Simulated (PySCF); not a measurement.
A series of related molecules.

All values: CAM-B3LYP/def2-SVPD (PySCF) at PBE0-D3(BJ)/def2-SVP geometries, gas phase, one conformer each. Core orbitals are frozen in the response; Δα² is half the sum of the squared differences of the principal polarisabilities. Atoms past krypton carry effective core potentials. The calculation is non-relativistic apart from the core potentials, for bromine too.

Question: Rank by vertical ionisation energy (ΔSCF), highest first.
A. SnMeF3 (`[CH3][Sn]([F])([F])[F]`)
B. SnMeBr3 (`[CH3][Sn]([Br])([Br])[Br]`)
C. SnMe(NCO)3 (`[CH3][Sn]([N]=C=O)([N]=C=O)[N]=C=O`)
D. SnMeI3 (`[CH3][Sn]([I])([I])[I]`)

Answer: A (12.81 eV), C (10.90 eV), B (10.60 eV), D (9.57 eV).

Question: Rank by HOMO–LUMO gap, highest first.
A. SnMe(NHMe)3 (`[Sn]([CH3])([NH]C)([NH]C)[NH]C`)
B. SnMeEt3 (`[Sn]([CH3])([CH2]C)([CH2]C)[CH2]C`)
C. SnMe(NCO)3 (`[N](=C=O)[Sn]([N]=C=O)([CH3])[N]=C=O`)
D. SnMe(SiH3)3 (`[SiH3][Sn]([SiH3])([CH3])[SiH3]`)
E. SnMe(vinyl)3 (`[Sn]([CH3])([CH]=C)([CH]=C)[CH]=C`)
F. SnMeI3 (`[I][Sn]([I])([CH3])[I]`)

Answer: C (9.71 eV), E (9.41 eV), B (9.26 eV), D (9.09 eV), A (8.06 eV), F (6.78 eV).

Question: Rank by HOMO energy, lowest first.
A. SnMeF3, `[F][Sn]([F])([F])[CH3]`
B. SnMeI3, `[I][Sn]([I])([I])[CH3]`
C. SnMeEt3, `[Sn]([CH3])([CH2]C)([CH2]C)[CH2]C`
D. SnMeBr3, `[Br][Sn]([Br])([Br])[CH3]`
E. SnMe(NCO)3, `O=C=[N][Sn]([CH3])([N]=C=O)[N]=C=O`
F. SnMe(OMe)3, `[Sn]([CH3])([O]C)([O]C)[O]C`

Answer: A (-11.80 eV), E (-10.19 eV), D (-9.77 eV), F (-9.12 eV), B (-8.84 eV), C (-8.37 eV).

All values together:

```json
{"SMILES": "C=[CH][Sn]([CH3])([CH]=C)[CH]=C", "formula": "C7H12Sn", "μ (D)": "0.14", "HOMO (eV)": "-8.71", "LUMO (eV)": "0.70", "α (Å³)": "18.36", "Δα (Å³)": "3.87", "electrons": "104", "α per electron (Å³)": "0.177", "ΔSCF removal energy (eV)": "–"}
{"SMILES": "[CH3][Sn]([F])([F])[F]", "formula": "CH3F3Sn", "μ (D)": "5.04", "HOMO (eV)": "-11.80", "LUMO (eV)": "-1.24", "α (Å³)": "7.01", "Δα (Å³)": "1.67", "electrons": "86", "α per electron (Å³)": "0.082", "ΔSCF removal energy (eV)": "12.81"}
{"SMILES": "C[O][Sn]([CH3])([O]C)[O]C", "formula": "C4H12O3Sn", "μ (D)": "0.37", "HOMO (eV)": "-9.12", "LUMO (eV)": "0.06", "α (Å³)": "14.55", "Δα (Å³)": "2.28", "electrons": "110", "α per electron (Å³)": "0.132", "ΔSCF removal energy (eV)": "–"}
{"SMILES": "[CH3][Sn]([I])([I])[I]", "formula": "CH3I3Sn", "μ (D)": "2.30", "HOMO (eV)": "-8.84", "LUMO (eV)": "-2.07", "α (Å³)": "24.58", "Δα (Å³)": "4.84", "electrons": "218", "α per electron (Å³)": "0.113", "ΔSCF removal energy (eV)": "9.57"}
{"SMILES": "C[NH][Sn]([CH3])([NH]C)[NH]C", "formula": "C4H15N3Sn", "μ (D)": "1.11", "HOMO (eV)": "-7.40", "LUMO (eV)": "0.66", "α (Å³)": "16.93", "Δα (Å³)": "1.57", "electrons": "110", "α per electron (Å³)": "0.154", "ΔSCF removal energy (eV)": "–"}
{"SMILES": "[CH3][Sn]([N]=C=O)([N]=C=O)[N]=C=O", "formula": "C4H3N3O3Sn", "μ (D)": "5.87", "HOMO (eV)": "-10.19", "LUMO (eV)": "-0.48", "α (Å³)": "15.82", "Δα (Å³)": "3.36", "electrons": "122", "α per electron (Å³)": "0.130", "ΔSCF removal energy (eV)": "10.90"}
{"SMILES": "[CH3][Sn]([Br])([Br])[Br]", "formula": "CH3Br3Sn", "μ (D)": "3.15", "HOMO (eV)": "-9.77", "LUMO (eV)": "-1.63", "α (Å³)": "17.61", "Δα (Å³)": "1.43", "electrons": "164", "α per electron (Å³)": "0.107", "ΔSCF removal energy (eV)": "10.60"}
{"SMILES": "C[CH2][Sn]([CH3])([CH2]C)[CH2]C", "formula": "C7H18Sn", "μ (D)": "0.26", "HOMO (eV)": "-8.37", "LUMO (eV)": "0.88", "α (Å³)": "18.86", "Δα (Å³)": "2.30", "electrons": "110", "α per electron (Å³)": "0.171", "ΔSCF removal energy (eV)": "–"}
{"SMILES": "[CH3][Sn]([SiH3])([SiH3])[SiH3]", "formula": "CH12Si3Sn", "μ (D)": "0.74", "HOMO (eV)": "-8.60", "LUMO (eV)": "0.49", "α (Å³)": "22.87", "Δα (Å³)": "3.06", "electrons": "110", "α per electron (Å³)": "0.208", "ΔSCF removal energy (eV)": "–"}
```

Conformers: `C=[CH][Sn]([CH3])([CH]=C)[CH]=C`; `C[O][Sn]([CH3])([O]C)[O]C`; `C[NH][Sn]([CH3])([NH]C)[NH]C`; `[CH3][Sn]([N]=C=O)([N]=C=O)[N]=C=O`; `C[CH2][Sn]([CH3])([CH2]C)[CH2]C`.

A dash marks a removal energy that wasn't run or isn't settled.

Q: How closely does the mean polarisability follow the number of electrons in this set?

A: The correlation coefficient is 0.62; α per electron runs from 0.082 to 0.208 Å³.

Time and hardware: 9 timed runs behind this (TDDFT CAM-B3LYP/def2-SVPD; inputs of 8 to 26 atoms) needed 2 to 21 min of wall time each (median 4.8 min), on one thread of AMD EPYC or Intel Xeon at 2.5 GHz (where recorded). Some hosts were shared with other jobs, which can slow a run.
